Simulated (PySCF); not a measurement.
A PySCF script (with the pyscf-properties extension) for the NMR shieldings of SMILES [H][As@OH16+]([H])([AlH3-])CCC(=O)C=C, C₅H₁₂AlAsO, on a GFN2-xTB geometry:

```python
import basis_set_exchange as bse
import numpy as np
from pyscf import gto, dft
from pyscf.prop import nmr

atoms = """
C    -3.172345    0.131405    1.158389
C    -2.987176    0.113132   -0.154824
C    -1.722429   -0.197271   -0.857029
O    -1.667646   -0.193296   -2.065322
C    -0.516412   -0.532768    0.003545
C     0.730227   -0.780961   -0.835661
As    2.271684   -1.435560    0.193450
Al    3.318257    0.933587   -0.138368
H    -4.134037    0.368316    1.582034
H    -2.388359   -0.082844    1.865248
H    -3.805938    0.336120   -0.826923
H    -0.761714   -1.421582    0.597094
H    -0.339371    0.295727    0.696557
H     0.505461   -1.500043   -1.631058
H     1.033842    0.151001   -1.334525
H     1.554995   -2.638097    0.769967
H     1.943056   -0.661806    1.447193
H     3.555472    0.702698   -1.671130
H     4.480251    0.719178    0.888314
H     2.097033    1.819720    0.310012
"""
names = dict.fromkeys(["C", "O", "As", "Al", "H"], "pcSseg-1")
basis = {el: gto.basis.parse(bse.get_basis(n, elements=[el], fmt="nwchem")) for el, n in names.items()}
mol = gto.M(atom=atoms, basis=basis, charge=0, verbose=0)
mf = dft.RKS(mol, xc="PBE0")
mf.grids.level = 2
mf.grids.alignment = dft.numint.BLKSIZE   # the property module wants whole blocks of grid points
mf.conv_tol = 1e-9
mf.kernel()

calc = nmr.RKS(mf)   # GIAO
C = mf.mo_coeff
Co = C[:, mf.mo_occ > 0]
resp = mf.gen_response(singlet=True, hermi=2)
def vind(x):   # induced exchange potential for any number of trial vectors
    d = np.einsum("pi,xij,qj->xpq", C, 2 * x.reshape(-1, C.shape[1], Co.shape[1]), Co, optimize=True)
    return np.einsum("xpq,pi,qj->xij", resp(d - d.transpose(0, 2, 1)), C, Co, optimize=True).ravel()
mo1, _ = nmr.rhf.solve_mo1(calc, with_cphf=vind)
sigma = calc.kernel(mo1)
for i, s in enumerate(sigma):   # ppm
    w = np.linalg.eigvalsh((s + s.T) / 2)
    print("%2d %-2s iso %8.1f  s11 %8.1f  s22 %8.1f  s33 %8.1f" % (i, mol.atom_pure_symbol(i), w.mean(), *w))
```

Question: Give the expected output.

Answer: 
```
 0 C  iso     50.7  s11    -72.2  s22     52.9  s33    171.3
 1 C  iso     40.6  s11    -64.0  s22     51.3  s33    134.4
 2 C  iso    -15.7  s11   -102.6  s22    -43.0  s33     98.6
 3 O  iso   -343.8  s11   -984.8  s22   -406.8  s33    360.1
 4 C  iso    141.1  s11    118.5  s22    125.5  s33    179.1
 5 C  iso    164.4  s11    148.4  s22    164.0  s33    180.6
 6 As iso   1709.2  s11   1442.3  s22   1625.5  s33   2059.8
 7 Al iso    365.0  s11    325.2  s22    355.5  s33    414.5
 8 H  iso     25.3  s11     23.5  s22     24.7  s33     27.6
 9 H  iso     25.3  s11     22.6  s22     24.2  s33     29.0
10 H  iso     25.2  s11     23.5  s22     23.8  s33     28.2
11 H  iso     29.0  s11     23.6  s22     29.0  s33     34.3
12 H  iso     28.5  s11     23.6  s22     28.2  s33     33.7
13 H  iso     29.4  s11     23.6  s22     28.0  s33     36.6
14 H  iso     29.6  s11     23.8  s22     29.2  s33     35.8
15 H  iso     27.9  s11     21.4  s22     23.9  s33     38.3
16 H  iso     28.2  s11     22.9  s22     23.2  s33     38.6
17 H  iso     26.5  s11     22.9  s22     25.3  s33     31.2
18 H  iso     26.6  s11     23.0  s22     25.2  s33     31.6
19 H  iso     27.0  s11     22.9  s22     27.3  s33     30.7
```

These numbers come from an equivalent density-fitted implementation of the same equations, which agrees with the script to about 0.01 ppm for H and up to a few tenths of a ppm for heavy atoms, so last digits may differ.

Relativistic effects, spin–orbit coupling among them, are left out; they matter for As and for the light atoms bonded to it.

Size and cost of the density-fitted run: 227 basis functions, 100 s wall time on 1 thread of an Arm Neoverse N1, shared host; peak memory 1.1 GiB.
